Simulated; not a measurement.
`[SiH3][O][Zn][Cl]` + `CCOC=O` → `O=COC[SiH3]` + `C[O][Zn][Cl]`  (formal exchange of groups at the Si–O bond)

Calculated with an electronic-structure code (gas phase, PBE0-D4/def2-TZVP geometries, no zero-point term in ΔE). CBS: MP2 limit from def2 TZ/QZ plus the TZ coupled-cluster correction, frozen cores. Functionals use def2-TZVPP. B3LYP here is the variant with VWN-RPA as its local correlation; programs differ in this. Scalar relativity is left out up to krypton. One conformer a species, not always the lowest.

```tsv
level	ΔE (kJ/mol)
B3LYP-D4	194.1
HF/def2-TZVPP	222.0
CCSD(T)/def2-TZVPP	205.6
HF/def2-QZVPP	223.5
```

Problem. What does CCSD(T)/CBS give? (Estimate.)

Solution. Computed: +206.7 kJ/mol. The listed levels differ from it by -12.6, 15.3, -1.1, 16.8 kJ/mol.

Largest T1 diagnostic among the species: 0.015.

In def2-TZVPP, CCSD(T) changes the Hartree–Fock value by −16.4 kJ/mol (the triples alone add −3.2 kJ/mol) and MP2 by −8.6 kJ/mol. From PBE to PBE0 (25 % exact exchange), in def2-TZVPP and without D4, ΔE moves by +13.3 kJ/mol.

Wall times of runs on species here (7 to 11 atoms): PBE0-D4/def2-TZVPP single point (4 runs), 1 to 3.1 s each; PBE0-D4/def2-TZVP vibrational analysis (2 runs), 68 to 87 s each. They ran on 4 threads of various AMD EPYC and Arm Neoverse processors. The hosts were shared with other jobs. The program was a development build.
